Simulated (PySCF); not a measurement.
C5H7O3PSi.
Bonds: C1–O2, O2–C3, C3–O4 (double), C3–C5, C5–O6 (aromatic), O6–C7 (aromatic), C7–Si8, C7–C9 (aromatic), C9–P10 (aromatic), C5–P10 (aromatic). Hydrogens: H11, H12, H13 on C1; H14, H15, H16 on Si8; H17 on C9.

The same species was optimised twice, with GFN2-xTB and with PBE0-D3(BJ)/def2-SVP (PySCF), and the same property calculations (PySCF, gas phase) were run on both structures.

| coordinate | GFN2-xTB | PBE0-D3(BJ)/def2-SVP | change |
| --- | --- | --- | --- |
| C3–C5 (Å) | 1.456 | 1.475 | +0.019 |
| C9–P10 (Å) | 1.759 | 1.773 | +0.014 |
| O6–C7 (Å) | 1.334 | 1.348 | +0.014 |
| O2–C3 (Å) | 1.349 | 1.337 | -0.012 |
| C5–P10 (Å) | 1.728 | 1.721 | -0.007 |
| C7–Si8 (Å) | 1.887 | 1.881 | -0.006 |
| C1–O2 (Å) | 1.419 | 1.416 | -0.003 |
| C5–O6 (Å) | 1.344 | 1.340 | -0.004 |
| C3=O4 (Å) | 1.205 | 1.203 | -0.002 |
| C7–C9 (Å) | 1.368 | 1.370 | +0.002 |
| C3–C5–P10 (°) | 124.9 | 130.2 | +5.3 |
| C3–C5–O6 (°) | 119.6 | 114.4 | -5.2 |
| O2–C3–C5 (°) | 108.5 | 110.4 | +1.9 |
| O4–C3–C5 (°) | 126.8 | 125.2 | -1.6 |
| O6–C7–Si8 (°) | 115.0 | 116.5 | +1.5 |
| C1–O2–C3 (°) | 117.1 | 115.8 | -1.3 |
| O6–C7–C9 (°) | 114.1 | 113.3 | -0.8 |
| C5–O6–C7 (°) | 111.8 | 112.6 | +0.8 |
| C1–O2–C3–O4 (°) | 1 | 1 | 0 |
| O2–C3–C5–O6 (°) | 180 | -179 | +1 |

Rotational constants: A = 2260, B = 547.3, C = 444.1 MHz (GFN2-xTB) against A = 2153, B = 549.9, C = 441.6 MHz (PBE0-D3(BJ)/def2-SVP). Atoms that the bonding makes alike are paired by their places after alignment.

On the GFN2-xTB structure: HOMO (eV) -7.26 [PBE0/pcSseg-1]; LUMO (eV) -2.10 [PBE0/pcSseg-1]; dipole (D) 1.78 [PBE0/pcSseg-1]; GIAO shielding of C1 (ppm) 136.3 [PBE0/pcSseg-1]; GIAO shielding of O2 (ppm) 161.6 [PBE0/pcSseg-1]; GIAO shielding of C3 (ppm) 22.0 [PBE0/pcSseg-1]; GIAO shielding of O4 (ppm) -62.8 [PBE0/pcSseg-1]; GIAO shielding of C5 (ppm) -8.6 [PBE0/pcSseg-1]; GIAO shielding of O6 (ppm) -43.6 [PBE0/pcSseg-1]; GIAO shielding of C7 (ppm) 18.3 [PBE0/pcSseg-1]; GIAO shielding of Si8 (ppm) 431.2 [PBE0/pcSseg-1].

Question: What do these properties become on the PBE0-D3(BJ)/def2-SVP structure?

Answer: 
| property | level | on GFN2-xTB | on PBE0-D3(BJ)/def2-SVP | change |
| --- | --- | --- | --- | --- |
| HOMO (eV) | PBE0/pcSseg-1 | -7.26 | -7.32 | -0.06 |
| LUMO (eV) | PBE0/pcSseg-1 | -2.10 | -2.10 | 0.00 |
| dipole (D) | PBE0/pcSseg-1 | 1.78 | 1.53 | -0.25 |
| energy, GFN2-xTB geometry as zero (kcal/mol) | PBE0/pcSseg-1 | 0.0 | -3.0 | -3.0 |
| GIAO shielding of C1 (ppm) | PBE0/pcSseg-1 | 136.3 | 132.4 | -3.9 |
| GIAO shielding of O2 (ppm) | PBE0/pcSseg-1 | 161.6 | 157.7 | -3.9 |
| GIAO shielding of C3 (ppm) | PBE0/pcSseg-1 | 22.0 | 21.0 | -1.0 |
| GIAO shielding of O4 (ppm) | PBE0/pcSseg-1 | -62.8 | -78.1 | -15.3 |
| GIAO shielding of C5 (ppm) | PBE0/pcSseg-1 | -8.6 | -8.3 | +0.3 |
| GIAO shielding of O6 (ppm) | PBE0/pcSseg-1 | -43.6 | -50.9 | -7.3 |
| GIAO shielding of C7 (ppm) | PBE0/pcSseg-1 | 18.3 | 18.2 | -0.1 |
| GIAO shielding of Si8 (ppm) | PBE0/pcSseg-1 | 431.2 | 429.1 | -2.1 |

The heavy atoms differ by 0.090 Å rms after alignment. Among the bonds compared C3–C5 changes most (+0.019 Å). Changes are differences of the printed values. Neither structure is proved a minimum here.

Shape of the structure used: `[CH3:1][O:2][C:3](=[O:4])[c:5]1[o:6][c:7]([SiH3:8])[cH:9][p:10]1`: C1–O2–C3–O4 1°, O2–C3–C5–O6 -179°.

Wall times with 17 atoms in the input: PBE0/pcSseg-1 NMR shielding (2 runs), 36 to 48 s each; PBE0-D3(BJ)/def2-SVP geometry optimisation, 4 min. They ran on one thread of AMD EPYC 7R43 or Arm Neoverse V1. The times give a sense of scale, and aren't a controlled comparison. The hosts were shared, so the times are rough.
